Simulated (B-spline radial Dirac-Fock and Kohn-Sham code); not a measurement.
# Subshell cross sections of Es⁷⁺, photon energy 1850 eV

System: einsteinium as Es⁷⁺ in the configuration [Rn] 5f6.

These are calculated numbers from a radial finite-basis atomic code; the model is independent-particle photoionisation in a Dirac-Hartree-Slater potential with a Latter tail, all multipoles, thresholds from Dirac-Fock ΔSCF. The asymmetry parameter β is from the dipole term alone. Kinetic energies are from the vacuum level. Open shells are spread statistically over j, without multiplet splitting.

| subshell | electrons | binding (eV) | kinetic (eV) | σ (kb) | β |
| --- | --- | --- | --- | --- | --- |
| N2 (4p1/2) | 2 | 1817.6 | 32.41 | 15.9 | -0.45 |
| N3 (4p3/2) | 4 | 1463.8 | 386.2 | 93.2 | 0.62 |
| N4 (4d3/2) | 4 | 1156.9 | 693.1 | 134 | 0.54 |
| N5 (4d5/2) | 6 | 1093.7 | 756.3 | 203 | 0.92 |
| N6 (4f5/2) | 6 | 687.8 | 1162.2 | 245 | 0.92 |
| N7 (4f7/2) | 8 | 671.0 | 1179.0 | 310 | 0.94 |
| O1 (5s) | 2 | 560.4 | 1289.6 | 8.30 | 1.43 |
| O2 (5p1/2) | 2 | 478.1 | 1371.9 | 7.32 | 1.28 |
| O3 (5p3/2) | 4 | 387.5 | 1462.5 | 28.1 | 1.24 |
| O4 (5d3/2) | 4 | 263.4 | 1586.6 | 31.2 | 1.05 |
| O5 (5d5/2) | 6 | 249.4 | 1600.6 | 45.7 | 1.31 |
| O6 (5f5/2) | 2.57 | 115.2 | 1734.8 | 12.9 | 1.10 |
| O7 (5f7/2) | 3.43 | 112.9 | 1737.1 | 16.3 | 1.11 |
| P1 (6s) | 2 | 166.0 | 1684.0 | 2.21 | 1.49 |
| P2 (6p1/2) | 2 | 135.8 | 1714.2 | 1.83 | 1.41 |
| P3 (6p3/2) | 4 | 115.8 | 1734.2 | 6.29 | 1.32 |

Branching ratios of the spin-orbit partners (statistical value in brackets): 4p 5.88 (2.00), 4d 1.52 (1.50), 4f 1.27 (1.33), 5p 3.84 (2.00), 5d 1.46 (1.50), 5f 1.26 (1.33), 6p 3.43 (2.00).

Run: 12 s of CPU time on 1 thread of Neoverse-N1 (shared host), peak memory 0.44 GiB.
